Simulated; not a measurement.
Reactions of CH6AlBSe, SMILES `B[Se][AlH][CH3]`.

Computed with an electronic-structure code on PBE0-D4/def2-TZVP structures; ΔE is electronic, products minus reactants. CCSD(T)/CBS adds triple-zeta CCSD(T) − MP2 to the extrapolated MP2 energy (def2 sets, frozen cores). This one scheme is used for every species. For Ge, Se outer-core shells are correlated without core-valence functions, which leaves a few kJ/mol of doubt a bond. Scalar relativity is left out up to krypton. Each species was taken in one conformer, which may not be the lowest. Close contacts that the SMILES don't draw, and that count in the energies: H···Al 1.94 Å in `B[Se][AlH][CH3]`.

Question: Order these by ΔE at CCSD(T)/CBS, lowest first. (An estimate is asked.)
A. `B[Se][AlH][CH3]` + `C=O` → `B[Se]C=O` + `[CH3][AlH2]`
B. `B[Se][AlH][CH3]` + `OC1BC1` → `[CH3][AlH][C]1(O)BC1` + `B[SeH]`
C. `B[Se][AlH][CH3]` + ethylene → `B[Se]C=C` + `[CH3][AlH2]`
D. `B[Se][AlH][CH3]` + `O=[CH][GeH3]` → `B[Se]C=O` + `[CH3][AlH][GeH3]`
E. `B[Se][AlH][CH3]` + `FC[SiH3]` → `[CH3][AlH][SiH3]` + `B[Se]CF`
F. `B[Se][AlH][CH3]` + `C[SiH2][SiH2]F` → `[CH3][AlH][SiH2]C` + `B[Se][SiH2]F`
G. `B[Se][AlH][CH3]` + `C[SiH2]N` → `[CH3][AlH][NH][SiH2]C` + `B[SeH]`
H. `B[Se][AlH][CH3]` + `FCNC[SiH3]` → `[CH3][AlH][NH]C[SiH3]` + `B[Se]CF`

Answer: G (+19.0 kJ/mol), H (+55.2 kJ/mol), F (+65.2 kJ/mol), D (+77.6 kJ/mol), B (+112.9 kJ/mol), A (+135.3 kJ/mol), E (+146.3 kJ/mol), C (+165.3 kJ/mol).

Largest T1 diagnostic: 0.016, for `B[Se]C=O`.

Wall-clock times of runs on species here (4 to 15 atoms): PBE0-D4/def2-TZVP relaxation (21 runs), 2.9 s to 4.6 min each; PBE0-D4/def2-TZVP vibrational analysis (18 runs), 4 s to 6.8 min each. They ran on 2 to 4 threads of various AMD EPYC, Arm Neoverse and Intel Xeon processors (where recorded). Some hosts were shared, and the program was a development build.
